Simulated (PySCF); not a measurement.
Be(F)(OH) (BeFHO), SMILES [Be]([F])[OH]. Heavy atoms are numbered as in [Be:1]([F:2])[OH:3]. Hydrogens are named by the atom that carries them.

The structure is a stationary point at TPSSh-D3(BJ)/def2-TZVP. Other conformers were not sampled.

These are M06-2X/def2-TZVPD run with PySCF values and carry that method's errors.

Mulliken values depend strongly on the basis, most of all with diffuse functions as here. Atomic charges (e), one atom of each kind:

```
atom     meta-Löwdin  Mulliken    IAO
-------  -----------  --------  -----
Be1             1.55      0.20   1.68
F2             -0.80     -0.22  -0.86
O3 (OH)        -1.11     -0.37  -1.21
H on O3         0.36      0.39   0.38
```
